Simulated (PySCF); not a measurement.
**A series of derivatives of [GaH3-][O+]1CCCC1**

Parent skeleton `[GaH3-:1][O+:2]1[CH2:3][CH2:4][CH2:5][CH2:6]1`; one hydrogen on atom 4 is replaced by X. Hydrogens on one atom are averaged.

Fast rotation and ring inversion assumed for equivalent nuclei, single conformer, isolated molecule, no relativistic terms. PBE0-D3(BJ)/def2-SVP structure; shieldings: GIAO PBE0/pcSseg-1; PySCF 2.14.

Scale: GaH4- for $^{71}$Ga (σ = 1710.18 ppm); $^{17}$O (σ = 334.56 ppm) against H2O; $^{13}$C (σ = 184.41 ppm), $^{1}$H (σ = 31.27 ppm) vs TMS (reference shieldings calculated alike).

Parent (X = H): Ga1 262.3, O2 35.8, C3 72.9, C4 28.6, C5 28.6, C6 72.9, H(Ga1) 4.61, H(C3) 3.81, H(C4) 1.81 ppm. Effects are Δδ = δ(X) − δ(H), positive for deshielding.

Known members:
| X | Ga1 | O2 | C3 | C4 | C5 | C6 | H(Ga1) | H(C3) | H(C4) |
| --- | --- | --- | --- | --- | --- | --- | --- | --- | --- |
| BF2 | -27.3 | +29.8 | +4.3 | -1.1 | -3.3 | +1.9 | -0.18 | +0.12 | -0.52 |
| SCH3 | +22.0 | +33.4 | +10.4 | +15.7 | +4.9 | +0.4 | +0.05 | +0.09 | +1.44 |
| allyl | +26.7 | +21.1 | +4.5 | +9.3 | +0.5 | +1.0 | +0.09 | +0.04 | +0.44 |
| OSiH3 | +8.4 | -2.1 | +4.9 | +49.0 | +8.6 | -0.2 | +0.01 | +0.04 | +2.26 |
| CH3 | +28.2 | +21.1 | +7.3 | +6.0 | +5.3 | +0.2 | +0.12 | -0.15 | +0.25 |

Four more derivatives gave (Δδ, ppm):
```tsv
compound	Ga1	O2	C3	C4	C5	C6	H(Ga1)	H(C3)	H(C4)
1	-38.3	+0.1	+7.8	+20.3	+3.2	+1.4	-0.34	+0.63	+0.22
2	+27.4	+20.7	+3.0	+13.2	+4.8	-0.6	+0.10	-0.09	-0.06
3	+10.3	+3.0	-1.8	+17.7	+2.2	-2.1	+0.01	+0.51	+1.00
4	-0.6	-3.3	-1.1	+14.2	+0.6	+0.3	+0.01	+0.02	+0.14
```

Problem. Their substituents are C2H5, CH2F, CH=NMe, COO-. Which is which?

Solution. 1: X = COO- (O=C([O-])[C@H]1CC[O+]([GaH3-])C1); 2: X = C2H5 (CC[C@H]1CC[O+]([GaH3-])C1); 3: X = CH=NMe (C/N=C/[C@@H]1CC[O+]([GaH3-])C1); 4: X = CH2F (FC[C@H]1CC[O+]([GaH3-])C1).

Unscaled 17O shifts of doubly bonded oxygen tend to come out too high, by tens of ppm or more. Experimental scales use liquid or dissolved standards, which lie at an offset from isolated H2O (liquid H2O: subtract about 36 ppm).

Cost: 10 timed runs behind this (PBE0/pcSseg-1 NMR shielding; inputs of 17 to 24 atoms) needed 42 s to 2.1 min of wall time each (median 60 s), on one thread of various Arm Neoverse and Intel Xeon processors. The hosts were shared with other jobs.
